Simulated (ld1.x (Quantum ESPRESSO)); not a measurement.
# americium: variants of one TM semilocal potential

Base potential:

americium, norm-conserving Troullier–Martins (semilocal form), made with ld1.x (Quantum ESPRESSO) 7.5 (PBEsol, scalar-relativistic). Core [Xe] 4f14 5d10, reference 5f7 6s2 6p6 6d0 7s2 7p0. Waves: 6p (bound): rc 2.70 bohr; 6d (bound, empty): rc 2.40 bohr; 5f (bound): rc 1.10 bohr; 6s (bound): rc 1.75 bohr. Local part: the s channel. Core correction: none.

Occupied shells without a wave of their own: 7s. They enter only through the test configuration that unscreens the potential.

Cutoffs, loose and tight: the cutoffs (Ry, on a coarse ladder) from which the occupation-weighted sum of valence levels, in a spherical-Bessel basis at the reference potential, stays within 10 and 1 mRy of its value at 400 Ry. They do not see the model core or the augmentation charge, which bear on the density cutoff. Test errors are all-electron minus pseudo excitation energies from the reference, over the configurations 5f7 6s2 6p6 6d0 7s1 7p0; 5f7 6s2 6p6 6d0 7s0 7p0; 5f6 6s2 6p6 6d0 7s0 7p0; 5f7 6s2 6p6 6d1 7s0 7p0; 5f5 6s2 6p6 6d0 7s0 7p0; 5f7 6s2 6p5 6d0 7s2 7p0; 5f7 6s2 6p6 6d0.5 7s1.5 7p0. A dash means not determined; rows that change the core or the reference have their own tests.

Cutoffs are not given where the Bessel-basis levels miss the radial ones by over 6 mRy, ghosts where they miss by over 20 mRy; a channel whose overlap is not positive is not tested.

A semilocal file is local in each channel, so a ghost entry of none says nothing of the separable form that plane-wave codes build from it.

| change | outcome | cutoff, loose | cutoff, tight | bound ghosts | largest test error (meV) |
| --- | --- | --- | --- | --- | --- |
| base | generated, misses its reference levels by 0.22 eV | 160 Ry | 200 Ry | none | -1266 |
| all radii scaled by about 0.79 (s 1.38, p 2.14, d 1.90, f 0.86 bohr) | generated | 260 Ry | over 300 Ry | none | -232 |
| all radii scaled by about 0.94 (s 1.66, p 2.54, d 2.26, f 1.04 bohr) | generated | 180 Ry | 200 Ry | none | -549 |
| all radii scaled by about 1.04 (s 1.82, p 2.82, d 2.50, f 1.14 bohr) | generated, misses its reference levels by 0.28 eV | 160 Ry | 180 Ry | none | -1634 |
| all radii scaled by about 1.19 (s 2.08, p 3.22, d 2.86, f 1.30 bohr) | failed: run_pseudo: Errors in PS-KS equation | – | – | – | – |
| all radii scaled by about 1.29 (s 2.26, p 3.50, d 3.10, f 1.42 bohr) | generated, misses its reference levels by 9.85 eV | – | – | not determined | +16217 |
| all radii scaled by about 1.37 (s 2.40, p 3.70, d 3.28, f 1.50 bohr) | generated, misses its reference levels by 9.69 eV | – | – | not determined | +16155 |

Question: What comes out with this change to the base: all radii scaled by about 0.88 (s 1.54, p 2.38, d 2.12, f 0.96 bohr)?

Answer: outcome: generated; cutoff, loose: 200 Ry; cutoff, tight: 230 Ry; bound ghosts: none; largest test error (meV): -287.

Reading the sweep of the scale of all radii (base = 1) (base included, trends over the rows without a ghost): The loose cutoff falls from 260 Ry at 0.79 to 160 Ry at 1.04. A larger radius leaves more room for a smooth pseudo-wave, so fewer plane waves are needed; a smaller one forces it to follow the all-electron wave where it bends sharply. The median size of the test errors (rows with all tests solved) rises from 144.7 meV at 0.79 to 714.2 meV at 1.04. More of the atom is replaced by a form fitted at one configuration, so other configurations suffer as the radius grows. The generation fails at 1.19.

Time and hardware: 8 timed runs behind this (1 unconverged or failed) lasted 0.91 to 9.2 s of wall time each (median 5.5 s), on one thread (processor not recorded).
